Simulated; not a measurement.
Values are calculated unless marked as measured or tabulated.
No2+, configuration [Hg] 5f14 6p5.75 7p0.25 (fractional occupations, a model configuration).

Level of theory: scalar-relativistic Kohn-Sham, BP86, spin-unpolarised, spherical densities, point nucleus (a radial shooting solver on a logarithmic mesh with Libxc functionals).

Energy parts (hartree):
part                       energy
total                 -36594.7842
kinetic                45549.8877
electron-nucleus      -94921.3116
Hartree                13351.7321
exchange-correlation    -575.0924

Orbitals (lengths in bohr, moments of r in powers of bohr; r(max) is where P^2 peaks; r(90%) holds 90 % of the orbital's charge):
orbital,occ.,eigenvalue (hartree),r(90%),r(max),<r>,<r^4>
1s,2,-5531.014,0.0217,0.006595,0.01157,1.093e-07
2s,2,-1078.015,0.0763,0.04071,0.04856,0.00001417
2p,6,-855.2521,0.0770,0.03612,0.04691,0.00001473
3s,2,-281.1098,0.185,0.1163,0.1258,0.0004996
3p,6,-220.7824,0.199,0.1221,0.1329,0.0006587
3d,10,-177.2766,0.188,0.1004,0.1216,0.0005178
4s,2,-76.07430,0.385,0.2580,0.2698,0.009609
4p,6,-56.49750,0.426,0.2815,0.2959,0.01431
4d,10,-39.91613,0.450,0.2840,0.3057,0.01751
4f,14,-23.36639,0.451,0.2421,0.2945,0.01738
5s,2,-18.03649,0.767,0.5226,0.5446,0.1532
5p,6,-11.73241,0.882,0.5884,0.6212,0.2665
5d,10,-6.00506,1.04,0.6545,0.7162,0.5102
6s,2,-2.97820,1.71,1.094,1.202,3.774
6p,5.75,-1.55743,2.24,1.349,1.544,10.95
5f,14,-0.83280,1.68,0.7849,1.042,3.963
7s,0,-0.62051,4.48,2.742,3.111,172.2
6d,0,-0.51195,3.95,2.031,2.567,102.6
7p,0.25,-0.39730,6.07,3.815,4.237,579.7

The highest occupied level is 7p at -10.811 eV. The configuration is held as typed, so some empty levels lie below it. The density falls to 0.001 e/bohr^3 at r = 3.60 bohr.

The calculation behind this took 0.31 s of wall time on one thread of Arm Neoverse N1. The host was shared with other jobs, which can slow a run.
